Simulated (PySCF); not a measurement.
Electrostatic solvation of a mixed set.

All values: PBE0/pcSseg-1 (PySCF, non-relativistic), each on one gas-phase PBE0-D3(BJ)/def2-SVP geometry that isn't relaxed in the solvent. The solvent is an IEF-PCM continuum (cavity from Bondi-type radii × 1.2). The model holds no explicit solvent molecules, cavitation or dispersion.

Task: Order them by E(solvent) − E(gas) in cyclohexane (ε = 2.017), most negative first (kcal/mol).
A. `[CH3:1][CH2:2][CH2:3][C:4](=[O:5])[O-:6]` (charge -1) with C1–C2–C3–C4 68°, C2–C3–C4–O5 7° (butyrate)
B. `[O-:1][c:2]1[cH:3][cH:4][cH:5][c:6]([OH:7])[cH:8]1` (charge -1) with C5–C6–O7–H 180°
C. `CC1=CC=CO1`
D. 1-chloro-2,2-difluoroethylene, `FC(F)=CCl`

Result: A (-31.3), B (-29.4), C (-1.2), D (-0.7).

```tsv
SMILES	charge	ΔE (kcal/mol)	polarisation term (kcal/mol)	HOMO shift (eV)	dipole gas (D)	dipole solvent (D)	atoms
CCCC(=O)[O-]	-1	-31.3	-31.8	-2.56	–	–	13
[O-]c1cccc(O)c1	-1	-29.4	-29.8	-2.24	–	–	13
Cc1ccco1	0	-1.2	-1.3	-0.01	0.57	0.63	12
FC(F)=CCl	0	-0.7	-0.7	+0.06	1.02	1.13	6
```

The ions come first: each gains 29.4 kcal/mol or more, the neutral species gain 1.2 at most. The polarisation term is half the interaction of the solute with the induced surface charges. No dipole is given for ions, as it depends on the origin.

Run times: 8 timed runs behind this (PBE0/pcSseg-1 NMR shielding; inputs of 6 to 13 atoms) took 5.6 to 37 s of wall time each (median 13 s), on one thread of Arm Neoverse V1 or Intel Xeon Platinum 8259CL (where recorded). Some hosts were shared with other jobs, which can slow a run.
